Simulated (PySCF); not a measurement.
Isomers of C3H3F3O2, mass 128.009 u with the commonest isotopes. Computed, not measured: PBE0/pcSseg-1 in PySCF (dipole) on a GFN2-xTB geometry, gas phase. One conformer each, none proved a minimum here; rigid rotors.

Question: Order these by out-of-plane moment Σ m c² = (Ia + Ib − Ic)/2, largest first.
A. `[O:1]=[C:2]([OH:3])[CH2:4][C:5]([F:6])([F:7])[F:8]` with O1–C2–O3–H -2°, O1–C2–C4–C5 113°
B. `[CH3:1][O:2][C:3](=[O:4])[C:5]([F:6])([F:7])[F:8]` with C1–O2–C3–O4 0°
C. `[O:1]=[CH:2][O:3][CH2:4][C:5]([F:6])([F:7])[F:8]` with O1–C2–O3–C4 3°, C2–O3–C4–C5 106° (2,2,2-trifluoroethyl formate)

Answer: C (49.92 u·Å²), A (49.08 u·Å²), B (45.73 u·Å²).

Question: Order these by rotational constant A, smallest first.
A. `[O:1]=[C:2]([OH:3])[CH2:4][C:5]([F:6])([F:7])[F:8]` with O1–C2–O3–H -2°, O1–C2–C4–C5 113°
B. `[O:1]=[CH:2][O:3][CH2:4][C:5]([F:6])([F:7])[F:8]` with O1–C2–O3–C4 3°, C2–O3–C4–C5 106°
C. `[CH3:1][O:2][C:3](=[O:4])[C:5]([F:6])([F:7])[F:8]` with C1–O2–C3–O4 0° (CF3COOCH3)

Answer: C (3617 MHz), A (3763 MHz), B (4094 MHz).

Question: Order these by rotational constant B, smallest first.
A. `[O:1]=[C:2]([OH:3])[CH2:4][C:5]([F:6])([F:7])[F:8]` with O1–C2–O3–H -2°, O1–C2–C4–C5 113°
B. `[O:1]=[CH:2][O:3][CH2:4][C:5]([F:6])([F:7])[F:8]` with O1–C2–O3–C4 3°, C2–O3–C4–C5 106° (2,2,2-trifluoroethyl formate)
C. `[CH3:1][O:2][C:3](=[O:4])[C:5]([F:6])([F:7])[F:8]` with C1–O2–C3–O4 0° (CF3COOCH3)

Answer: B (1315 MHz), A (1438 MHz), C (1512 MHz).

```tsv
SMILES	point group	Ia (u·Å²)	Ib (u·Å²)	Ic (u·Å²)	κ	μa (D)	μb (D)	μc (D)
O=COCC(F)(F)F	C1	123.45	384.23	407.85	-0.95	0.61	1.66	1.14
COC(=O)C(F)(F)F	Cs	139.74	334.21	382.49	-0.83	2.94	1.26	0.00
O=C(O)CC(F)(F)F	C1	134.30	351.47	387.62	-0.89	1.03	1.15	1.35
```

Time and hardware: 3 timed runs behind this (PBE0/pcSseg-1 NMR shielding; inputs of 11 atoms) took 12 to 24 s of wall time each, on one thread (processor not recorded).
